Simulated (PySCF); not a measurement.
Isomers of C7H14GeO.

All values: B3LYP/def2-SVPD (PySCF) at PBE0-D3(BJ)/def2-SVP geometries, gas phase, one conformer each. Core orbitals are frozen in the response; Δα² is half the sum of the squared differences of the principal polarisabilities. The calculation is non-relativistic, for germanium too.

(1) Rank by HOMO energy, highest first.
A. `[CH3:1][CH2:2][C@@H:3]1[CH:4]=[CH:5][C@H:6]([O:7][CH3:8])[GeH2:9]1` with C1–C2–C3–C4 -177°, C5–C6–O7–C8 173°, C2–C3–C4–C5 -133°, C4–C5–C6–O7 132°, C5–C6–Ge9–C3 -10°, C2–C3–Ge9–C6 133°
B. `[CH3:1][C@H:2]1[CH2:3][C@@:4]2([CH2:5][C@@H:6]2[O:7][GeH3:8])[CH2:9]1` with C5–C6–O7–Ge8 -163°
C. `[CH3:1][CH2:2][C@@H:3]1[CH:4]=[CH:5][C@@H:6]([O:7][CH3:8])[GeH2:9]1` with C1–C2–C3–C4 -177°, C5–C6–O7–C8 -74°, C2–C3–C4–C5 -132°, C4–C5–C6–O7 -108°, C5–C6–Ge9–C3 -10°, C2–C3–Ge9–C6 133°
D. `[CH3:1][C@@H:2]1[CH2:3][C@H:4]([O:5][GeH3:6])[C:7]12[CH2:8][CH2:9]2` with C3–C4–O5–Ge6 80°
E. `[GeH3:1][O:2][C@H:3]1[CH2:4][CH2:5][CH2:6][C:7]12[CH2:8][CH2:9]2` with Ge1–O2–C3–C4 -174°, O2–C3–C4–C5 76°, C3–C4–C5–C6 27°, C4–C5–C6–C7 -2°, C5–C6–C7–C8 113°
F. `[CH2:1]=[CH:2][CH2:3]/[C:4]([CH3:5])=[C:6](/[CH3:7])[O:8][GeH3:9]` with C1–C2–C3–C4 -116°, C2–C3–C4–C5 76°, C4–C6–O8–Ge9 -136°

(2) Rank by vertical ionisation energy (ΔSCF), highest first.
A. `[GeH3:1][O:2][C@H:3]1[CH2:4][CH2:5][CH2:6][C:7]12[CH2:8][CH2:9]2` with Ge1–O2–C3–C4 -174°, O2–C3–C4–C5 76°, C3–C4–C5–C6 27°, C4–C5–C6–C7 -2°, C5–C6–C7–C8 113°
B. `[CH2:1]=[C:2]([CH2:3]/[CH:4]=[CH:5]/[CH2:6][CH3:7])[O:8][GeH3:9]` with C1–C2–C3–C4 113°, C2–C3–C4–C5 129°, C4–C5–C6–C7 -121°, C1–C2–O8–Ge9 -164°
C. `[CH3:1][C@@:2]1([O:3][GeH3:4])[CH2:5][C@H:6]2[CH2:7][C@@H:8]1[CH2:9]2` with C1–C2–O3–Ge4 -79°
D. `[CH3:1][C@H:2]1[CH2:3][C@:4]2([CH2:5][C@@H:6]2[O:7][GeH3:8])[CH2:9]1` with C5–C6–O7–Ge8 76°
E. `[CH:1]#[C:2][GeH2:3][O:4][CH2:5][C@@H:6]([CH3:7])[CH2:8][CH3:9]` with C2–Ge3–O4–C5 54°, Ge3–O4–C5–C6 -164°, O4–C5–C6–C7 -65°, C5–C6–C8–C9 57°
F. `[CH3:1][CH2:2][C@@H:3]1[CH:4]=[CH:5][C@H:6]([O:7][CH3:8])[GeH2:9]1` with C1–C2–C3–C4 -177°, C5–C6–O7–C8 173°, C2–C3–C4–C5 -133°, C4–C5–C6–O7 132°, C5–C6–Ge9–C3 -10°, C2–C3–Ge9–C6 133°

(3) Rank by polarisability anisotropy Δα, highest first.
A. `[CH3:1][C@H:2]1[CH2:3][C@@:4]2([CH2:5][C@@H:6]2[O:7][GeH3:8])[CH2:9]1` with C5–C6–O7–Ge8 -163°
B. `[CH2:1]=[CH:2][CH2:3]/[C:4]([CH3:5])=[C:6](\[CH3:7])[O:8][GeH3:9]` with C1–C2–C3–C4 125°, C2–C3–C4–C5 95°, C4–C6–O8–Ge9 -132°
C. `[CH3:1][C@H:2]1[CH2:3][C@:4]2([CH2:5][C@@H:6]2[O:7][GeH3:8])[CH2:9]1` with C5–C6–O7–Ge8 76°
D. `[CH3:1][CH2:2][C@@H:3]1[CH:4]=[CH:5][C@H:6]([O:7][CH3:8])[GeH2:9]1` with C1–C2–C3–C4 -177°, C5–C6–O7–C8 173°, C2–C3–C4–C5 -133°, C4–C5–C6–O7 132°, C5–C6–Ge9–C3 -10°, C2–C3–Ge9–C6 133°
E. `[CH3:1][C@@:2]1([O:3][GeH3:4])[CH2:5][C@H:6]2[CH2:7][C@@H:8]1[CH2:9]2` with C1–C2–O3–Ge4 -79°
F. `[CH2:1]=[CH:2][CH2:3]/[C:4]([CH3:5])=[C:6](/[CH3:7])[O:8][GeH3:9]` with C1–C2–C3–C4 -116°, C2–C3–C4–C5 76°, C4–C6–O8–Ge9 -136°

Answers

(1) F (-5.84 eV), A (-6.58 eV), B (-6.71 eV), C (-6.90 eV), D (-7.10 eV), E (-7.27 eV).

(2) E (9.56 eV), C (9.31 eV), A (9.14 eV), D (8.80 eV), F (8.48 eV), B (8.19 eV).

(3) F (9.54 Å³), D (6.47 Å³), B (6.21 Å³), C (4.17 Å³), A (3.54 Å³), E (3.08 Å³).

All values together:

```
                             SMILES  μ (D)  HOMO (eV)  LUMO (eV)  α (Å³)  Δα (Å³)  ΔSCF removal energy (eV)
             C=C(C/C=C/CC)[O][GeH3]   2.40      -6.12      -0.46   18.50     7.69                      8.19
       CC[C@@H]1C=C[C@H](OC)[GeH2]1   1.03      -6.58      -0.07   17.82     6.47                      8.48
 C[C@H]1C[C@]2(C[C@@H]2[O][GeH3])C1   0.98      -6.89      -0.12   17.13     4.17                      8.80
    C[C@@H]1C[C@H]([O][GeH3])C12CC2   1.13      -7.10      -0.11   17.04     3.76                      8.95
         C#[C][GeH2][O]C[C@@H](C)CC   1.19      -7.58      -0.74   17.29     4.37                      9.56
C[C@@]1([O][GeH3])C[C@H]2C[C@@H]1C2   1.09      -7.35      -0.03   16.48     3.08                      9.31
           [GeH3][O][C@H]1CCCC12CC2   1.05      -7.27      -0.03   16.58     2.46                      9.14
           C=CC/C(C)=C(\C)[O][GeH3]   1.24      -5.80      -0.30   18.47     6.21                      7.69
C[C@H]1C[C@@]2(C[C@@H]2[O][GeH3])C1   1.28      -6.71      -0.15   17.06     3.54                      8.65
      CC[C@@H]1C=C[C@@H](OC)[GeH2]1   1.21      -6.90      -0.30   17.76     6.90                      8.75
              C#CCC(C)(C)C[O][GeH3]   0.62      -7.29      -0.11   17.28     3.71                      9.11
           C=CC/C(C)=C(/C)[O][GeH3]   1.98      -5.84      -0.29   18.81     9.54                      7.74
```

Conformers: `[CH2:1]=[C:2]([CH2:3]/[CH:4]=[CH:5]/[CH2:6][CH3:7])[O:8][GeH3:9]` with C1–C2–C3–C4 113°, C2–C3–C4–C5 129°, C4–C5–C6–C7 -121°, C1–C2–O8–Ge9 -164°; `[CH3:1][CH2:2][C@@H:3]1[CH:4]=[CH:5][C@H:6]([O:7][CH3:8])[GeH2:9]1` with C1–C2–C3–C4 -177°, C5–C6–O7–C8 173°, C2–C3–C4–C5 -133°, C4–C5–C6–O7 132°, C5–C6–Ge9–C3 -10°, C2–C3–Ge9–C6 133°; `[CH3:1][C@H:2]1[CH2:3][C@:4]2([CH2:5][C@@H:6]2[O:7][GeH3:8])[CH2:9]1` with C5–C6–O7–Ge8 76°; `[CH3:1][C@@H:2]1[CH2:3][C@H:4]([O:5][GeH3:6])[C:7]12[CH2:8][CH2:9]2` with C3–C4–O5–Ge6 80°; `[CH:1]#[C:2][GeH2:3][O:4][CH2:5][C@@H:6]([CH3:7])[CH2:8][CH3:9]` with C2–Ge3–O4–C5 54°, Ge3–O4–C5–C6 -164°, O4–C5–C6–C7 -65°, C5–C6–C8–C9 57°; `[CH3:1][C@@:2]1([O:3][GeH3:4])[CH2:5][C@H:6]2[CH2:7][C@@H:8]1[CH2:9]2` with C1–C2–O3–Ge4 -79°; `[GeH3:1][O:2][C@H:3]1[CH2:4][CH2:5][CH2:6][C:7]12[CH2:8][CH2:9]2` with Ge1–O2–C3–C4 -174°, O2–C3–C4–C5 76°, C3–C4–C5–C6 27°, C4–C5–C6–C7 -2°, C5–C6–C7–C8 113°; `[CH2:1]=[CH:2][CH2:3]/[C:4]([CH3:5])=[C:6](\[CH3:7])[O:8][GeH3:9]` with C1–C2–C3–C4 125°, C2–C3–C4–C5 95°, C4–C6–O8–Ge9 -132°; `[CH3:1][C@H:2]1[CH2:3][C@@:4]2([CH2:5][C@@H:6]2[O:7][GeH3:8])[CH2:9]1` with C5–C6–O7–Ge8 -163°; `[CH3:1][CH2:2][C@@H:3]1[CH:4]=[CH:5][C@@H:6]([O:7][CH3:8])[GeH2:9]1` with C1–C2–C3–C4 -177°, C5–C6–O7–C8 -74°, C2–C3–C4–C5 -132°, C4–C5–C6–O7 -108°, C5–C6–Ge9–C3 -10°, C2–C3–Ge9–C6 133°; `[CH:1]#[C:2][CH2:3][C:4]([CH3:5])([CH3:6])[CH2:7][O:8][GeH3:9]` with C2–C3–C4–C5 64°, C3–C4–C7–O8 -58°, C4–C7–O8–Ge9 113°; `[CH2:1]=[CH:2][CH2:3]/[C:4]([CH3:5])=[C:6](/[CH3:7])[O:8][GeH3:9]` with C1–C2–C3–C4 -116°, C2–C3–C4–C5 76°, C4–C6–O8–Ge9 -136°.

Problem. By how much does the ΔSCF value exceed −ε(HOMO) over the species that have both?

Solution. By 1.82 to 2.07 eV, 1.91 eV on average, over 12 species.

Timing: 12 timed runs behind this (TDDFT B3LYP/def2-SVPD; inputs of 23 atoms) needed 3.9 to 19 min of wall time each (median 9.6 min), on one thread of various Arm Neoverse processors. The hosts were shared with other jobs, which can slow a run.
